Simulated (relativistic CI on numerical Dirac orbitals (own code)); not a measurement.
Calculated at this level of theory: Dirac-Coulomb-Breit CI, separate exchange-only KLI orbitals for each configuration, a model potential for QED, unscaled Slater integrals (own radial code, finite nucleus).

The strongest absorption lines from the ground level of an ion, among the configurations computed and to levels below about 9500 eV (vacuum wavelength in nm, gf): 0.21407 (0.15), 0.21500 (0.13), 0.21509 (0.11), 0.24673 (0.21), 0.24681 (0.37), 0.31286 (0.26), 0.79015 (1.9), 5.6733 (0.12).

(1) Which ion is it?
A. Og91+
B. Og89+
C. Og87+
D. Rf75+

Results:

(1) B. Og89+ has 29 electrons and the ground level 3d¹⁰4s ²S1/2; the strongest line goes to 3d¹⁰4p ²P°3/2. The pattern of lines fixes the number of electrons, and along that sequence the line energies rise steadily with the charge (about as its square where n changes within one kind of shell, about linearly where n is kept but much faster in heavy ions where fine structure, which grows about as Z⁴, sets the gap, and irregularly where shells cross), which fixes Z. Configurations outside the model, such as inner-shell arrays, can give stronger lines. At this charge energies of transitions that change n are usually good to better than 1 %, and those within a shell (Δn = 0) to a few per cent.

LS names give the leading component of a level, which can be under half, so a name can repeat, a term be missing and a line seem to break the LS rules.

The run behind this took 0.97 s of wall time on one thread (processor not recorded).
